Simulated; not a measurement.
**Nudged elastic band run: Cl3F4HW**

input.yaml

```yaml
crystal:
  periodic: [false, false, false]
  atoms:
    - { symbol: W, position_ang: [0.137811, -0.14158, -0.172193] }
    - { symbol: Cl, position_ang: [-0.022446, -0.031996, 2.150567] }
    - { symbol: F, position_ang: [2.00712, -0.159438, 0.005485] }
    - { symbol: Cl, position_ang: [0.185835, 2.1342, -0.398372] }
    - { symbol: Cl, position_ang: [-2.129566, -0.272065, -0.444251] }
    - { symbol: F, position_ang: [0.224221, -2.012061, -0.030606] }
    - { symbol: F, position_ang: [0.390209, -0.348771, -2.016121] }
    - { symbol: F, position_ang: [-2.287626, 2.137552, 1.927167] }
    - { symbol: H, position_ang: [-1.70806, 1.573559, 2.402223] }
basis:
  gaussian: { orbitals: def2-SVP }
hamiltonian:
  xc: pbe
neb:
  order_check: false
  images: 5
  f_tol: 0.05
  max_iterations: 60
  final_atoms:
    - { symbol: W, position_ang: [-0.29136793, 0.27579212, -0.49318183] }
    - { symbol: Cl, position_ang: [-0.1279397, 0.0265678, 3.95323763] }
    - { symbol: F, position_ang: [1.34042688, 0.48201773, 0.39937494] }
    - { symbol: Cl, position_ang: [-0.00263274, 2.33251981, -1.47020469] }
    - { symbol: Cl, position_ang: [-2.31459739, -0.07353347, -1.51908838] }
    - { symbol: F, position_ang: [-0.45016849, -1.38159274, 0.36107706] }
    - { symbol: F, position_ang: [0.61221652, -0.56368383, -1.88982513] }
    - { symbol: F, position_ang: [-1.1460536, 1.0671032, 0.98360311] }
    - { symbol: H, position_ang: [-0.82238554, 0.71420938, 3.09890628] }
  initial_path:
    images:
      - { positions_ang: [[0.137811, -0.14158, -0.172193], [-0.022446, -0.031996, 2.150567], [2.00712, -0.159438, 0.005485], [0.185835, 2.1342, -0.398372], [-2.129566, -0.272065, -0.444251], [0.224221, -2.012061, -0.030606], [0.390209, -0.348771, -2.016121], [-2.287626, 2.137552, 1.927167], [-1.70806, 1.573559, 2.402223]] }
      - { positions_ang: [[0.09573192, -0.09759142, -0.1082222], [-0.03789071, 0.00107831, 2.35286558], [1.95833837, -0.10788891, 0.02827627], [0.12632629, 2.21594586, -0.28140138], [-2.2121755, -0.18665858, -0.3129083], [0.15443901, -1.96100078, 0.00350275], [0.28208176, -0.25301269, -1.95366632], [-2.03933333, 1.87555681, 1.48956249], [-1.53001981, 1.39297142, 2.20589011]] }
      - { positions_ang: [[0.05365283, -0.05360284, -0.04425141], [-0.05333541, 0.03415261, 2.55516416], [1.90955674, -0.05633982, 0.05106754], [0.06681758, 2.29769172, -0.16443075], [-2.29478499, -0.10125217, -0.18156559], [0.08465701, -1.90994056, 0.03761151], [0.17395452, -0.15725439, -1.89121165], [-1.79104065, 1.61356161, 1.05195798], [-1.35197963, 1.21238383, 2.00955721]] }
      - { positions_ang: [[0.01157375, -0.00961426, 0.01971939], [-0.06878012, 0.06722692, 2.75746274], [1.86077511, -0.00479073, 0.0738588], [0.00730887, 2.37943758, -0.04746013], [-2.37739449, -0.01584575, -0.05022289], [0.01487502, -1.85888034, 0.07172026], [0.06582727, -0.06149608, -1.82875697], [-1.54274798, 1.35156642, 0.61435347], [-1.17393944, 1.03179625, 1.81322432]] }
      - { positions_ang: [[-0.08940681, 0.0855212, -0.15124769], [-0.08849998, 0.05367388, 3.15605437], [1.6873257, 0.15747876, 0.18236418], [0.003995, 2.36379832, -0.52170832], [-2.35646212, -0.03507499, -0.53984472], [-0.14013948, -1.69978447, 0.16817253], [0.24795702, -0.228892, -1.84911302], [-1.41051652, 1.25674535, 0.73743668], [-1.05675481, 0.92593396, 2.24178497]] }
      - { positions_ang: [[-0.19038737, 0.18065666, -0.32221476], [-0.10821984, 0.04012084, 3.554646], [1.51387629, 0.31974824, 0.29086956], [0.00068113, 2.34815907, -0.9959565], [-2.33552976, -0.05430423, -1.02946655], [-0.29515399, -1.5406886, 0.26462479], [0.43008677, -0.39628792, -1.86946907], [-1.27828506, 1.16192427, 0.8605199], [-0.93957018, 0.82007167, 2.67034563]] }
      - { positions_ang: [[-0.29136793, 0.27579212, -0.49318183], [-0.1279397, 0.0265678, 3.95323763], [1.34042688, 0.48201773, 0.39937494], [-0.00263274, 2.33251981, -1.47020469], [-2.31459739, -0.07353347, -1.51908838], [-0.45016849, -1.38159274, 0.36107706], [0.61221652, -0.56368383, -1.88982513], [-1.1460536, 1.0671032, 0.98360311], [-0.82238554, 0.71420938, 3.09890628]] }
```

Run as:

```bash
$ dft run input.yaml --threads 4 --pin off --max-ram 5120MiB --backend cpu --events-out ev --progress --plain --runs-dir out
```

Output, in part (warnings, iteration lines, the closing report on the highest movable image, with atoms numbered from 0):

```
NEB end point (image 0): max|allowed force component| = 1.300e-2 eV/Å (the criterion of neb.relax_end_points is 1.000e-2)
NEB end point (image 6): max|allowed force component| = 1.550e-2 eV/Å (the criterion of neb.relax_end_points is 1.000e-2)
NEB iter   1: max|band force component| = 9.603e0 eV/Å  barrier→ = 8.2273 eV  barrier← = 8.7548 eV  Δτ_max = 0.2000 Å  (649 SCF iters)
NEB iter   2: max|band force component| = 5.500e0 eV/Å  barrier→ = 4.6141 eV  barrier← = 5.1415 eV  Δτ_max = 0.2000 Å  (218 SCF iters)
NEB iter   3: max|band force component| = 3.831e0 eV/Å  barrier→ = 2.6363 eV  barrier← = 3.1638 eV  Δτ_max = 0.1982 Å  (212 SCF iters)
NEB iter   4: max|band force component| = 1.853e0 eV/Å  barrier→ = 1.3876 eV  barrier← = 1.9150 eV  Δτ_max = 0.1466 Å  (198 SCF iters)
NEB iter   5: max|band force component| = 9.364e-1 eV/Å  barrier→ = 0.8951 eV  barrier← = 1.4226 eV  Δτ_max = 0.1108 Å  (179 SCF iters)
NEB iter   6: max|band force component| = 5.372e-1 eV/Å  barrier→ = 0.7688 eV  barrier← = 1.2963 eV  CI = image 3  Δτ_max = 0.1815 Å  (171 SCF iters)
NEB iter   7: max|band force component| = 6.307e-1 eV/Å  barrier→ = 0.9516 eV  barrier← = 1.4791 eV  CI = image 3  Δτ_max = 0.0870 Å  (191 SCF iters)
NEB iter   8: max|band force component| = 5.395e-1 eV/Å  barrier→ = 0.8861 eV  barrier← = 1.4135 eV  CI = image 3  Δτ_max = 0.0886 Å  (179 SCF iters)
NEB iter   9: max|band force component| = 3.076e-1 eV/Å  barrier→ = 0.8323 eV  barrier← = 1.3597 eV  CI = image 3  Δτ_max = 0.0885 Å  (172 SCF iters)
NEB iter  10: max|band force component| = 3.180e-1 eV/Å  barrier→ = 0.8066 eV  barrier← = 1.3340 eV  CI = image 3  Δτ_max = 0.0884 Å  (178 SCF iters)
NEB iter  11: max|band force component| = 2.782e-1 eV/Å  barrier→ = 0.7818 eV  barrier← = 1.3092 eV  CI = image 3  Δτ_max = 0.1748 Å  (179 SCF iters)
NEB iter  12: max|band force component| = 2.461e-1 eV/Å  barrier→ = 0.7383 eV  barrier← = 1.2657 eV  CI = image 3  Δτ_max = 0.1742 Å  (192 SCF iters)
NEB iter  13: max|band force component| = 1.973e-1 eV/Å  barrier→ = 0.6485 eV  barrier← = 1.1759 eV  CI = image 3  Δτ_max = 0.1761 Å  (192 SCF iters)
NEB iter  14: max|band force component| = 2.396e-1 eV/Å  barrier→ = 0.5432 eV  barrier← = 1.0706 eV  CI = image 3  Δτ_max = 0.0891 Å  (193 SCF iters)
NEB iter  15: max|band force component| = 1.716e-1 eV/Å  barrier→ = 0.4939 eV  barrier← = 1.0214 eV  CI = image 3  Δτ_max = 0.0892 Å  (177 SCF iters)
NEB iter  16: max|band force component| = 1.477e-1 eV/Å  barrier→ = 0.4740 eV  barrier← = 1.0015 eV  CI = image 2  Δτ_max = 0.0897 Å  (176 SCF iters)
NEB iter  17: max|band force component| = 3.965e-1 eV/Å  barrier→ = 0.4816 eV  barrier← = 1.0091 eV  CI = image 2  Δτ_max = 0.0446 Å  (178 SCF iters)
NEB iter  18: max|band force component| = 4.217e-1 eV/Å  barrier→ = 0.4808 eV  barrier← = 1.0083 eV  CI = image 2  Δτ_max = 0.0445 Å  (171 SCF iters)
NEB iter  19: max|band force component| = 3.986e-1 eV/Å  barrier→ = 0.4753 eV  barrier← = 1.0028 eV  CI = image 2  Δτ_max = 0.0222 Å  (167 SCF iters)
NEB iter  20: max|band force component| = 3.728e-1 eV/Å  barrier→ = 0.4728 eV  barrier← = 1.0003 eV  CI = image 2  Δτ_max = 0.0444 Å  (166 SCF iters)
NEB iter  21: max|band force component| = 2.958e-1 eV/Å  barrier→ = 0.4701 eV  barrier← = 0.9976 eV  CI = image 2  Δτ_max = 0.0884 Å  (165 SCF iters)
NEB iter  22: max|band force component| = 1.885e-1 eV/Å  barrier→ = 0.4689 eV  barrier← = 0.9964 eV  CI = image 2  Δτ_max = 0.0627 Å  (165 SCF iters)
NEB iter  23: max|band force component| = 1.575e-1 eV/Å  barrier→ = 0.4673 eV  barrier← = 0.9947 eV  CI = image 2  Δτ_max = 0.0429 Å  (166 SCF iters)
NEB iter  24: max|band force component| = 1.266e-1 eV/Å  barrier→ = 0.4665 eV  barrier← = 0.9940 eV  CI = image 2  Δτ_max = 0.0417 Å  (168 SCF iters)
NEB iter  25: max|band force component| = 4.223e-2 eV/Å  barrier→ = 0.4630 eV  barrier← = 0.9905 eV  CI = image 2  Δτ_max = 0.0666 Å  (166 SCF iters)
NEB iter  26: max|band force component| = 1.066e-1 eV/Å  barrier→ = 0.4579 eV  barrier← = 0.9854 eV  CI = image 2  Δτ_max = 0.0886 Å  (33 SCF iters)
NEB iter  27: max|band force component| = 1.396e-1 eV/Å  barrier→ = 0.4523 eV  barrier← = 0.9798 eV  CI = image 2  Δτ_max = 0.0444 Å  (172 SCF iters)
NEB iter  28: max|band force component| = 7.570e-2 eV/Å  barrier→ = 0.4482 eV  barrier← = 0.9756 eV  CI = image 2  Δτ_max = 0.0903 Å  (168 SCF iters)
NEB iter  29: max|band force component| = 2.013e-1 eV/Å  barrier→ = 0.4365 eV  barrier← = 0.9640 eV  CI = image 2  Δτ_max = 0.0445 Å  (177 SCF iters)
NEB iter  30: max|band force component| = 3.837e-1 eV/Å  barrier→ = 0.4304 eV  barrier← = 0.9579 eV  CI = image 2  Δτ_max = 0.0443 Å  (169 SCF iters)
NEB iter  31: max|band force component| = 2.466e-1 eV/Å  barrier→ = 0.4242 eV  barrier← = 0.9516 eV  CI = image 2  Δτ_max = 0.0907 Å  (167 SCF iters)
NEB iter  32: max|band force component| = 1.754e0 eV/Å  barrier→ = 0.4787 eV  barrier← = 1.0062 eV  CI = image 3  Δτ_max = 0.0447 Å  (180 SCF iters)
NEB iter  33: max|band force component| = 1.472e0 eV/Å  barrier→ = 0.4496 eV  barrier← = 0.9771 eV  CI = image 3  Δτ_max = 0.0880 Å  (169 SCF iters)
NEB iter  34: max|band force component| = 6.404e-1 eV/Å  barrier→ = 0.4864 eV  barrier← = 1.0138 eV  CI = image 2  Δτ_max = 0.1842 Å  (182 SCF iters)
NEB iter  35: max|band force component| = 2.532e0 eV/Å  barrier→ = 0.6132 eV  barrier← = 1.1406 eV  CI = image 3  Δτ_max = 0.0885 Å  (189 SCF iters)
NEB iter  36: max|band force component| = 1.239e0 eV/Å  barrier→ = 0.4790 eV  barrier← = 1.0065 eV  CI = image 3  Δτ_max = 0.1684 Å  (178 SCF iters)
NEB iter  37: max|band force component| = 5.585e-1 eV/Å  barrier→ = 0.4058 eV  barrier← = 0.9333 eV  CI = image 3  Δτ_max = 0.0731 Å  (182 SCF iters)
NEB iter  38: max|band force component| = 4.539e-1 eV/Å  barrier→ = 0.3738 eV  barrier← = 0.9013 eV  CI = image 2  Δτ_max = 0.2000 Å  (166 SCF iters)
NEB iter  39: max|band force component| = 9.476e-1 eV/Å  barrier→ = 0.4751 eV  barrier← = 1.0026 eV  CI = image 3  Δτ_max = 0.0983 Å  (197 SCF iters)
NEB iter  40: max|band force component| = 2.770e-1 eV/Å  barrier→ = 0.4605 eV  barrier← = 0.9879 eV  CI = image 3  Δτ_max = 0.0814 Å  (179 SCF iters)
NEB iter  41: max|band force component| = 1.079e-1 eV/Å  barrier→ = 0.4452 eV  barrier← = 0.9727 eV  CI = image 3  Δτ_max = 0.0707 Å  (170 SCF iters)
NEB iter  42: max|band force component| = 9.901e-2 eV/Å  barrier→ = 0.4433 eV  barrier← = 0.9708 eV  CI = image 3  Δτ_max = 0.2000 Å  (170 SCF iters)
NEB iter  43: max|band force component| = 5.117e-1 eV/Å  barrier→ = 0.4346 eV  barrier← = 0.9621 eV  CI = image 3  Δτ_max = 0.0881 Å  (179 SCF iters)
NEB iter  44: max|band force component| = 3.138e-1 eV/Å  barrier→ = 0.4324 eV  barrier← = 0.9598 eV  CI = image 3  Δτ_max = 0.1009 Å  (174 SCF iters)
NEB iter  45: max|band force component| = 1.420e-1 eV/Å  barrier→ = 0.4442 eV  barrier← = 0.9717 eV  CI = image 3  Δτ_max = 0.0848 Å  (179 SCF iters)
NEB iter  46: max|band force component| = 7.786e-2 eV/Å  barrier→ = 0.4433 eV  barrier← = 0.9707 eV  CI = image 3  Δτ_max = 0.0331 Å  (167 SCF iters)
NEB iter  47: max|band force component| = 7.213e-2 eV/Å  barrier→ = 0.4421 eV  barrier← = 0.9696 eV  CI = image 3  Δτ_max = 0.0209 Å  (168 SCF iters)
NEB iter  48: max|band force component| = 3.813e-2 eV/Å  barrier→ = 0.4414 eV  barrier← = 0.9688 eV  CI = image 3  Δτ_max = 0.0000 Å  (359 SCF iters)
Total energy: -50239.76331354 eV, -1846.2772480380 hartree
Atom 0 at    -0.215145     0.191007    -0.065460 Å, force    -0.005507     0.004293    -0.007420 eV/Å
Atom 1 at     0.510127     0.565526     2.496245 Å, force     0.033612    -0.003658    -0.004503 eV/Å
Atom 2 at     1.661614     0.125777    -0.024462 Å, force     0.005556    -0.002832     0.008797 eV/Å
Atom 3 at     0.041043     2.466331    -0.235665 Å, force     0.002300    -0.003928     0.002326 eV/Å
Atom 4 at    -2.179446     0.371426    -1.299825 Å, force    -0.008706    -0.014625     0.002029 eV/Å
Atom 5 at    -0.510983    -1.491883     0.680736 Å, force    -0.008391    -0.001691    -0.000445 eV/Å
Atom 6 at     0.248129    -0.637756    -1.681397 Å, force     0.009262     0.010167    -0.006256 eV/Å
Atom 7 at    -1.767360     0.625975     1.337575 Å, force     0.020471     0.009202     0.012282 eV/Å
Atom 8 at    -0.990481     0.662997     2.216152 Å, force    -0.048596     0.003071    -0.006809 eV/Å
Dipole moment:    -0.141865     0.181878     0.115139 e Å
```

It converged. The band force fell under the threshold earlier too, but the program's further tests of the path sent the band on. A vibrational analysis at the climbing image gives one clearly imaginary mode, 220i cm⁻¹: a first-order saddle point. The orbitals stay closed-shell, which can raise the energy where a bond breaks towards radicals; this wasn't checked here.

Final band (atoms are numbered from 1 in the order of the input):

```tsv
image	path coordinate (Å)	energy (eV)	W1–Cl2 (Å)	F8–H9 (Å)	W1–F8 (Å)
0	0.00	0.00	2.33	0.94	3.94
1	1.34	0.03	2.33	0.94	4.09
2	2.68	0.40	2.38	0.94	3.28
3	4.02	0.44	2.69	1.17	2.14
4	5.21	-0.20	3.64	1.84	1.90
5	6.41	-0.53	4.50	2.15	1.88
6	7.61	-0.53	4.46	2.17	1.88
```

Run time: 12 min on 4 threads of Intel(R) Xeon(R) Platinum 8175M CPU @ 2.50GHz (Skylake/Cascade Lake), on a shared host, peak memory 0.3 GiB.
